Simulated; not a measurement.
**Nudged elastic band run: CH₇ClGe**

Input file:

```yaml
crystal:
  periodic: [false, false, false]
  atoms:
    - { symbol: Ge, position_ang: [-0.372627, -0.348708, -0.945314] }
    - { symbol: H, position_ang: [0.729448, 0.634869, -1.422991] }
    - { symbol: H, position_ang: [-0.416932, -1.510731, -1.956814] }
    - { symbol: H, position_ang: [-1.714979, 0.406375, -0.980178] }
    - { symbol: C, position_ang: [0.042673, -0.973824, 0.852874] }
    - { symbol: H, position_ang: [0.838774, 2.217907, -0.117306] }
    - { symbol: Cl, position_ang: [0.522069, 2.850032, 0.961157] }
    - { symbol: H, position_ang: [-0.765315, -1.61547, 1.232405] }
    - { symbol: H, position_ang: [0.157618, -0.110552, 1.523927] }
    - { symbol: H, position_ang: [0.979371, -1.549897, 0.852339] }
basis:
  gaussian: { orbitals: def2-SVP }
hamiltonian:
  xc: pbe0
  dispersion: d4
neb:
  order_check: false
  images: 7
  f_tol: 0.03
  max_iterations: 60
  final_atoms:
    - { symbol: Ge, position_ang: [-1.04025506, 0.10863162, -0.34548954] }
    - { symbol: H, position_ang: [2.53827334, 0.91130165, -1.31042355] }
    - { symbol: H, position_ang: [-0.5801435, -0.16986219, -1.78513206] }
    - { symbol: H, position_ang: [-2.56764216, -0.02715568, -0.21947175] }
    - { symbol: C, position_ang: [-0.08521693, -0.95036092, 0.96804949] }
    - { symbol: H, position_ang: [2.01944312, 1.39078393, -1.02564467] }
    - { symbol: Cl, position_ang: [-0.58513286, 2.20011357, 0.05092872] }
    - { symbol: H, position_ang: [-0.30169882, -2.01942938, 0.82264875] }
    - { symbol: H, position_ang: [-0.39346806, -0.65865139, 1.98188909] }
    - { symbol: H, position_ang: [0.99594092, -0.78537021, 0.86274452] }
  initial_path:
    images:
      - { positions_ang: [[-0.372627, -0.348708, -0.945314], [0.729448, 0.634869, -1.422991], [-0.416932, -1.510731, -1.956814], [-1.714979, 0.406375, -0.980178], [0.042673, -0.973824, 0.852874], [0.838774, 2.217907, -0.117306], [0.522069, 2.850032, 0.961157], [-0.765315, -1.61547, 1.232405], [0.157618, -0.110552, 1.523927], [0.979371, -1.549897, 0.852339]] }
      - { positions_ang: [[-0.41582381, -0.24275574, -0.85996352], [0.89576144, 0.6088526, -1.2538704], [-0.3865998, -1.19325105, -1.98335433], [-1.80630728, 0.36756334, -0.85861461], [0.04190608, -0.9852071, 0.87369439], [0.92624696, 2.02918094, -0.22484908], [0.36340278, 2.78609767, 0.67346427], [-0.74512431, -1.66432338, 1.20097258], [0.13668327, -0.18035333, 1.598116], [0.98995467, -1.52580295, 0.83450369]] }
      - { positions_ang: [[-0.45902062, -0.13680347, -0.77461304], [1.06207489, 0.58283619, -1.08474979], [-0.3562676, -0.87577111, -2.00989467], [-1.89763556, 0.32875168, -0.73705121], [0.04113917, -0.9965902, 0.89451479], [1.01371992, 1.84045488, -0.33239216], [0.20473656, 2.72216333, 0.38577155], [-0.72493362, -1.71317676, 1.16954016], [0.11574854, -0.25015465, 1.672305], [1.00053834, -1.5017089, 0.81666838]] }
      - { positions_ang: [[-0.50221743, -0.03085121, -0.68926256], [1.22838833, 0.55681979, -0.91562919], [-0.32593539, -0.55829116, -2.036435], [-1.98896384, 0.28994001, -0.61548782], [0.04037225, -1.00797331, 0.91533518], [1.10119287, 1.65172883, -0.43993524], [0.04607034, 2.658229, 0.09807882], [-0.70474294, -1.76203014, 1.13810774], [0.09481381, -0.31995598, 1.746494], [1.01112201, -1.47761484, 0.79883307]] }
      - { positions_ang: [[-0.54541424, 0.07510106, -0.60391208], [1.39470177, 0.53080339, -0.74650858], [-0.29560319, -0.24081121, -2.06297534], [-2.08029212, 0.25112835, -0.49392442], [0.03960533, -1.01935641, 0.93615557], [1.18866583, 1.46300277, -0.54747833], [-0.11259588, 2.59429467, -0.1896139], [-0.68455225, -1.81088351, 1.10667532], [0.07387908, -0.38975731, 1.820683], [1.02170567, -1.45352079, 0.78099776]] }
      - { positions_ang: [[-0.66912445, 0.0834837, -0.53930645], [1.68059467, 0.62592795, -0.88748733], [-0.36673827, -0.22307396, -1.99351452], [-2.20212963, 0.18155734, -0.42531125], [0.00839977, -1.00210754, 0.94412905], [1.39636015, 1.44494806, -0.66701991], [-0.23073012, 2.49574939, -0.12947825], [-0.58883889, -1.86301998, 1.03566868], [-0.04295771, -0.45698083, 1.86098452], [1.01526449, -1.28648315, 0.80143445]] }
      - { positions_ang: [[-0.79283465, 0.09186634, -0.47470081], [1.96648756, 0.72105252, -1.02846607], [-0.43787335, -0.2053367, -1.9240537], [-2.32396714, 0.11198634, -0.35669808], [-0.0228058, -0.98485867, 0.95210253], [1.60405448, 1.42689335, -0.7865615], [-0.34886437, 2.39720412, -0.06934259], [-0.49312553, -1.91515645, 0.96466204], [-0.15979449, -0.52420435, 1.90128604], [1.0088233, -1.1194455, 0.82187114]] }
      - { positions_ang: [[-0.91654485, 0.10024898, -0.41009518], [2.25238045, 0.81617709, -1.16944481], [-0.50900842, -0.18759944, -1.85459288], [-2.44580465, 0.04241533, -0.28808492], [-0.05401136, -0.96760979, 0.96007601], [1.8117488, 1.40883864, -0.90610308], [-0.46699861, 2.29865884, -0.00920693], [-0.39741218, -1.96729291, 0.89365539], [-0.27663128, -0.59142787, 1.94158757], [1.00238211, -0.95240785, 0.84230783]] }
      - { positions_ang: [[-1.04025506, 0.10863162, -0.34548954], [2.53827334, 0.91130165, -1.31042355], [-0.5801435, -0.16986219, -1.78513206], [-2.56764216, -0.02715568, -0.21947175], [-0.08521693, -0.95036092, 0.96804949], [2.01944312, 1.39078393, -1.02564467], [-0.58513286, 2.20011357, 0.05092872], [-0.30169882, -2.01942938, 0.82264875], [-0.39346806, -0.65865139, 1.98188909], [0.99594092, -0.78537021, 0.86274452]] }
```

Launched with:

```bash
$ dft run input.yaml --threads 2 --pin off --max-ram 3072MiB --backend cpu --events-out ev --progress --plain --runs-dir out
```

Output, in part (warnings, iteration lines, the closing report on the highest movable image, with atoms numbered from 0):

```
NEB end point (image 0): max|allowed force component| = 2.875e-2 eV/Å (the criterion of neb.relax_end_points is 1.000e-2)
NEB end point (image 8): max|allowed force component| = 2.261e-2 eV/Å (the criterion of neb.relax_end_points is 1.000e-2)
NEB iter   1: max|band force component| = 2.541e0 eV/Å  barrier→ = 2.0286 eV  barrier← = 2.5292 eV  Δτ_max = 0.2000 Å  (221 SCF iters)
NEB iter   2: max|band force component| = 1.353e0 eV/Å  barrier→ = 1.6308 eV  barrier← = 2.1314 eV  Δτ_max = 0.2000 Å  (194 SCF iters)
NEB iter   3: max|band force component| = 8.941e-1 eV/Å  barrier→ = 1.2862 eV  barrier← = 1.7868 eV  Δτ_max = 0.1969 Å  (187 SCF iters)
NEB iter   4: max|band force component| = 1.723e0 eV/Å  barrier→ = 1.3328 eV  barrier← = 1.8334 eV  Δτ_max = 0.1019 Å  (180 SCF iters)
NEB iter   5: max|band force component| = 5.454e-1 eV/Å  barrier→ = 1.2233 eV  barrier← = 1.7239 eV  Δτ_max = 0.1811 Å  (183 SCF iters)
NEB iter   6: max|band force component| = 8.271e-1 eV/Å  barrier→ = 1.3242 eV  barrier← = 1.8248 eV  CI = image 3  Δτ_max = 0.1952 Å  (174 SCF iters)
NEB iter   7: max|band force component| = 1.244e0 eV/Å  barrier→ = 1.3698 eV  barrier← = 1.8704 eV  CI = image 3  Δτ_max = 0.2000 Å  (168 SCF iters)
NEB iter   8: max|band force component| = 3.424e0 eV/Å  barrier→ = 2.0257 eV  barrier← = 2.5263 eV  CI = image 3  Δτ_max = 0.1005 Å  (180 SCF iters)
NEB iter   9: max|band force component| = 2.534e0 eV/Å  barrier→ = 1.8939 eV  barrier← = 2.3945 eV  CI = image 3  Δτ_max = 0.2000 Å  (179 SCF iters)
NEB iter  10: max|band force component| = 3.223e-1 eV/Å  barrier→ = 1.6603 eV  barrier← = 2.1609 eV  CI = image 3  Δτ_max = 0.0921 Å  (175 SCF iters)
NEB iter  11: max|band force component| = 2.023e-1 eV/Å  barrier→ = 1.6567 eV  barrier← = 2.1573 eV  CI = image 3  Δτ_max = 0.1391 Å  (175 SCF iters)
NEB iter  12: max|band force component| = 2.190e-1 eV/Å  barrier→ = 1.6455 eV  barrier← = 2.1461 eV  CI = image 3  Δτ_max = 0.0641 Å  (166 SCF iters)
NEB iter  13: max|band force component| = 1.544e-1 eV/Å  barrier→ = 1.6385 eV  barrier← = 2.1391 eV  CI = image 3  Δτ_max = 0.0692 Å  (171 SCF iters)
NEB iter  14: max|band force component| = 1.416e-1 eV/Å  barrier→ = 1.6331 eV  barrier← = 2.1337 eV  CI = image 3  Δτ_max = 0.0597 Å  (171 SCF iters)
NEB iter  15: max|band force component| = 1.343e-1 eV/Å  barrier→ = 1.6281 eV  barrier← = 2.1287 eV  CI = image 3  Δτ_max = 0.0359 Å  (178 SCF iters)
NEB iter  16: max|band force component| = 9.000e-2 eV/Å  barrier→ = 1.6250 eV  barrier← = 2.1257 eV  CI = image 3  Δτ_max = 0.0356 Å  (168 SCF iters)
NEB iter  17: max|band force component| = 6.059e-2 eV/Å  barrier→ = 1.6216 eV  barrier← = 2.1222 eV  CI = image 3  Δτ_max = 0.0223 Å  (170 SCF iters)
NEB iter  18: max|band force component| = 5.402e-2 eV/Å  barrier→ = 1.6201 eV  barrier← = 2.1207 eV  CI = image 3  Δτ_max = 0.0241 Å  (161 SCF iters)
NEB iter  19: max|band force component| = 3.503e-2 eV/Å  barrier→ = 1.6191 eV  barrier← = 2.1197 eV  CI = image 3  Δτ_max = 0.0249 Å  (155 SCF iters)
NEB iter  20: max|band force component| = 2.238e-2 eV/Å  barrier→ = 1.6183 eV  barrier← = 2.1189 eV  CI = image 3  Δτ_max = 0.0227 Å  (168 SCF iters)
NEB iter  21: max|band force component| = 6.041e-2 eV/Å  barrier→ = 1.6174 eV  barrier← = 2.1180 eV  CI = image 3  Δτ_max = 0.0624 Å  (27 SCF iters)
NEB iter  22: max|band force component| = 5.650e-2 eV/Å  barrier→ = 1.6165 eV  barrier← = 2.1171 eV  CI = image 3  Δτ_max = 0.0506 Å  (176 SCF iters)
NEB iter  23: max|band force component| = 5.381e-2 eV/Å  barrier→ = 1.6153 eV  barrier← = 2.1159 eV  CI = image 3  Δτ_max = 0.0547 Å  (177 SCF iters)
NEB iter  24: max|band force component| = 9.538e-2 eV/Å  barrier→ = 1.6140 eV  barrier← = 2.1146 eV  CI = image 3  Δτ_max = 0.0274 Å  (176 SCF iters)
NEB iter  25: max|band force component| = 4.539e-2 eV/Å  barrier→ = 1.6132 eV  barrier← = 2.1138 eV  CI = image 3  Δτ_max = 0.0542 Å  (176 SCF iters)
NEB iter  26: max|band force component| = 3.782e-2 eV/Å  barrier→ = 1.6117 eV  barrier← = 2.1123 eV  CI = image 3  Δτ_max = 0.0409 Å  (176 SCF iters)
NEB iter  27: max|band force component| = 4.103e-2 eV/Å  barrier→ = 1.6104 eV  barrier← = 2.1110 eV  CI = image 3  Δτ_max = 0.0205 Å  (177 SCF iters)
NEB iter  28: max|band force component| = 3.986e-2 eV/Å  barrier→ = 1.6097 eV  barrier← = 2.1103 eV  CI = image 3  Δτ_max = 0.0205 Å  (176 SCF iters)
NEB iter  29: max|band force component| = 3.816e-2 eV/Å  barrier→ = 1.6090 eV  barrier← = 2.1096 eV  CI = image 3  Δτ_max = 0.0205 Å  (167 SCF iters)
NEB iter  30: max|band force component| = 3.768e-2 eV/Å  barrier→ = 1.6083 eV  barrier← = 2.1090 eV  CI = image 3  Δτ_max = 0.0205 Å  (174 SCF iters)
NEB iter  31: max|band force component| = 3.688e-2 eV/Å  barrier→ = 1.6076 eV  barrier← = 2.1082 eV  CI = image 3  Δτ_max = 0.0411 Å  (174 SCF iters)
NEB iter  32: max|band force component| = 3.492e-2 eV/Å  barrier→ = 1.6062 eV  barrier← = 2.1068 eV  CI = image 3  Δτ_max = 0.0822 Å  (176 SCF iters)
NEB iter  33: max|band force component| = 4.105e-2 eV/Å  barrier→ = 1.6035 eV  barrier← = 2.1041 eV  CI = image 3  Δτ_max = 0.0411 Å  (172 SCF iters)
NEB iter  34: max|band force component| = 4.597e-2 eV/Å  barrier→ = 1.6023 eV  barrier← = 2.1029 eV  CI = image 3  Δτ_max = 0.0411 Å  (178 SCF iters)
NEB iter  35: max|band force component| = 7.445e-2 eV/Å  barrier→ = 1.6012 eV  barrier← = 2.1018 eV  CI = image 3  Δτ_max = 0.0205 Å  (176 SCF iters)
NEB iter  36: max|band force component| = 5.792e-2 eV/Å  barrier→ = 1.6007 eV  barrier← = 2.1013 eV  CI = image 3  Δτ_max = 0.0205 Å  (169 SCF iters)
NEB iter  37: max|band force component| = 4.599e-2 eV/Å  barrier→ = 1.6002 eV  barrier← = 2.1009 eV  CI = image 3  Δτ_max = 0.0205 Å  (165 SCF iters)
NEB iter  38: max|band force component| = 4.610e-2 eV/Å  barrier→ = 1.5999 eV  barrier← = 2.1005 eV  CI = image 3  Δτ_max = 0.0205 Å  (166 SCF iters)
NEB iter  39: max|band force component| = 3.734e-2 eV/Å  barrier→ = 1.5998 eV  barrier← = 2.1004 eV  CI = image 3  Δτ_max = 0.0205 Å  (150 SCF iters)
NEB iter  40: max|band force component| = 2.480e-2 eV/Å  barrier→ = 1.5997 eV  barrier← = 2.1003 eV  CI = image 3  Δτ_max = 0.0000 Å  (329 SCF iters)
Total energy: -70166.01829437 eV, -2578.5536120826 hartree
Atom 0 at    -0.465925     0.049912    -0.603805 Å, force    -0.000150    -0.001047     0.001383 eV/Å
Atom 1 at     1.010746     0.780227    -1.458416 Å, force    -0.002641     0.000924    -0.002861 eV/Å
Atom 2 at    -0.324109    -0.892438    -1.839165 Å, force     0.000213    -0.000945     0.000803 eV/Å
Atom 3 at    -1.789683     0.797015    -0.774013 Å, force     0.002959     0.000902    -0.000654 eV/Å
Atom 4 at    -0.009884    -0.946523     0.987066 Å, force     0.000210    -0.010304    -0.010535 eV/Å
Atom 5 at     0.951977     1.378910    -0.803430 Å, force     0.001150    -0.000450    -0.001255 eV/Å
Atom 6 at     0.352486     2.218888     0.638510 Å, force    -0.000031     0.001802     0.003138 eV/Å
Atom 7 at    -0.372500    -1.981447     0.895481 Å, force    -0.001271     0.002096     0.001772 eV/Å
Atom 8 at    -0.437082    -0.447696     1.865319 Å, force     0.000107     0.001870     0.004366 eV/Å
Atom 9 at     1.084074    -0.956848     1.092552 Å, force    -0.000546     0.005152     0.003844 eV/Å
Dipole moment:    -0.111496    -0.706335    -0.265834 e Å
```

It converged. The band force fell under the threshold earlier too, but the program's further tests of the path sent the band on. Neighbouring images differ by up to 1.3 eV, so the band resolves the path poorly. A vibrational analysis at the climbing image gives one clearly imaginary mode, 924i cm⁻¹: a first-order saddle point. The orbitals stay closed-shell, which can raise the energy where a bond breaks towards radicals; this wasn't checked here.

Final band (atoms are numbered from 1 in the order of the input):

```
image  path coordinate (Å)  energy (kcal/mol)  Ge1–H2 (Å)  H6–Cl7 (Å)  Ge1–Cl7 (Å)
    0                 0.00                0.0        1.55        1.29         3.83
    1                 0.81                0.7        1.55        1.29         3.67
    2                 1.62                7.6        1.58        1.33         3.11
    3                 2.43               36.9        1.86        1.77         2.63
    4                 3.11               17.8        2.28        2.09         2.32
    5                 3.79               -1.5        2.74        2.32         2.20
    6                 4.48               -9.8        3.23        2.60         2.18
    7                 5.16              -11.4        3.75        2.87         2.18
    8                 5.85              -11.5        3.79        2.93         2.18
```

Time of the run: 9.8 min on 2 threads of Arm Neoverse V2 (shared host), peak memory 0.22 GiB.
